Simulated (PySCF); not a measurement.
**Steps of a relaxation of Nd(CH3)3**

Nd(CH3)3 (singlet in the valence; each metal's 4f electrons, 3 of them, lie in its core potential, out of spins and levels; a saddle point, relaxed within its symmetry). PySCF 2.14.0, RKS PBE0, Nd lcecp-1-SVP with ECP49, C def2-SVP, H def2-SVP; non-relativistic Hamiltonian with scalar-relativistic core potentials where named; density fitting; no spin-orbit coupling. Origin of the start: template. Columns: position (Å) and force (eV/Å). Energies are counted from the last step; some of the 9 steps are shown. Forces carry noise of the integration grid, about 0.01 to 0.03 eV/Å.

Run from Python with OMP_NUM_THREADS=2. Where DIIS fails, smearing, a level shift and second-order steps follow.
It took 70 s on 2 threads of Intel(R) Xeon(R) Platinum 8488C (Sapphire Rapids) (shared host), from the converged density of the start.

```xyz
13
step 0  E = 0.158 eV
Nd    0.0000    0.0000    0.0000     0.00    0.00    0.00
C     2.5104    0.0000    0.0000    -1.57   -0.11    0.00
H     2.8737    0.5138   -0.8900     0.39    0.26   -0.35
H     2.8737    0.5138    0.8900     0.39    0.26    0.35
H     2.8737   -1.0277    0.0000     0.37   -0.42    0.00
C    -1.2552    2.1740    0.0000     0.88   -1.30    0.00
H    -1.8818    2.2317   -0.8900    -0.42    0.20   -0.35
H    -1.8818    2.2317    0.8900    -0.42    0.20    0.35
H    -0.5468    3.0025    0.0000     0.18    0.53    0.00
C    -1.2552   -2.1740    0.0000     0.68    1.41    0.00
H    -0.9918   -2.7456   -0.8900     0.03   -0.46   -0.35
H    -0.9918   -2.7456    0.8900     0.03   -0.46    0.35
H    -2.3268   -1.9748    0.0000    -0.55   -0.11    0.00
```

```xyz
13
step 3  E = 0.001 eV
Nd    0.0000    0.0000    0.0000     0.00    0.00    0.00
C     2.4505   -0.0072    0.0000     0.01   -0.02    0.00
H     2.8833    0.5144   -0.8798    -0.02   -0.01    0.02
H     2.8833    0.5144    0.8798    -0.02   -0.01   -0.02
H     2.8905   -1.0251    0.0000     0.00    0.03    0.00
C    -1.2191    2.1258    0.0000     0.01    0.02    0.00
H    -1.8871    2.2398   -0.8798     0.02   -0.01    0.02
H    -1.8871    2.2398    0.8798     0.02   -0.01   -0.02
H    -0.5575    3.0158    0.0000    -0.03   -0.01    0.00
C    -1.2315   -2.1186    0.0000    -0.02    0.00    0.00
H    -0.9962   -2.7542   -0.8798     0.00    0.02    0.02
H    -0.9962   -2.7542    0.8798     0.00    0.02   -0.02
H    -2.3330   -1.9907    0.0000     0.02   -0.02    0.00
```

```xyz
13
step 5  E = 0.001 eV
Nd    0.0000    0.0000    0.0000     0.00    0.00    0.00
C     2.4481   -0.0102    0.0000    -0.01   -0.02    0.00
H     2.8774    0.5132   -0.8787     0.00    0.01   -0.02
H     2.8774    0.5132    0.8787     0.00    0.01    0.02
H     2.8946   -1.0236    0.0000     0.01   -0.02    0.00
C    -1.2152    2.1252    0.0000     0.02    0.00    0.00
H    -1.8831    2.2353   -0.8787    -0.01   -0.01   -0.02
H    -1.8831    2.2353    0.8787    -0.01   -0.01    0.02
H    -0.5608    3.0186    0.0000     0.01    0.02    0.00
C    -1.2329   -2.1150    0.0000    -0.01    0.02    0.00
H    -0.9943   -2.7485   -0.8787     0.01    0.00   -0.02
H    -0.9943   -2.7485    0.8787     0.01    0.00    0.02
H    -2.3338   -1.9949    0.0000    -0.02    0.00    0.00
```

Where does the relaxation end?

It converges at step 8 in C3h:
```xyz
13
step 8  E = 0
Nd    0.0000    0.0000    0.0000
C     2.4457   -0.0207    0.0000
H     2.8627    0.5130   -0.8793
H     2.8627    0.5130    0.8793
H     2.9112   -1.0255    0.0000
C    -1.2049    2.1284    0.0000
H    -1.8756    2.2227   -0.8793
H    -1.8756    2.2227    0.8793
H    -0.5675    3.0340    0.0000
C    -1.2408   -2.1077    0.0000
H    -0.9871   -2.7357   -0.8793
H    -0.9871   -2.7357    0.8793
H    -2.3438   -2.0084    0.0000
```

How did the contacts change?


| contact | start (Å) | end (Å) |
| --- | --- | --- |
| Nd1–C2 (CH3) | 2.510 | 2.446 |
| Nd1–C6 (CH3) | 2.510 | 2.446 |
| Nd1–C10 (CH3) | 2.510 | 2.446 |


An lcecp potential fixes the number of 4f electrons, so in runs with it no electron can move into or out of that shell.
